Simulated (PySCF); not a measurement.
C2H5ClF2Si, SMILES C(F)(C)([SiH2]Cl)F. Atoms are numbered in the order given.

```xyz
11

C     -1.8921     0.5043     0.2526
C     -0.8853    -0.5592    -0.0779
F     -0.8573    -0.7471    -1.4302
F     -1.2819    -1.7518     0.4746
Si     0.9175    -0.2877     0.5338
Cl     1.5765     1.5404    -0.1722
H     -1.5863     1.4625    -0.1889
H     -2.8683     0.2082    -0.1596
H     -1.9812     0.6228     1.3414
H      1.7757    -1.3716    -0.0075
H      0.9302    -0.2623     2.0211
```
Charge 0, spin multiplicity 1.

Coordinates come from a PBE0-D3(BJ)/def2-SVP optimisation. The structure was generated by enumeration, and PubChem lists no compound with its InChIKey, so it may never have been made. Other conformers were not sampled.

Two levels are set side by side: PBE/pcSseg-1 (PySCF) and KT2/pcSseg-1 (PySCF). GIAO shifts against CFCl3 (¹⁹F), HCl (³⁵Cl), TMS (²⁹Si), TMS (¹H), TMS (¹³C) at the same level; non-relativistic, no solvent, atoms listed together averaged. Without spin–orbit terms, shifts of atoms bonded to Cl or Br come out too high at both levels. Differences are taken from unrounded values.

```tsv
quantity	KT2	PBE	PBE minus KT2
δ(¹³C) of C1 (ppm)	25.4	25.9	0.5
δ(¹³C) of C2 (ppm)	130.3	134.8	4.5
δ(²⁹Si) of Si5 (ppm)	-19.5	-18.0	1.5
δ(³⁵Cl) of Cl6 (ppm)	-43.4	-43.7	-0.3
```

Rough cost on one machine, each run with all the roots and properties that it gave: KT2 against PBE within a factor of 2.
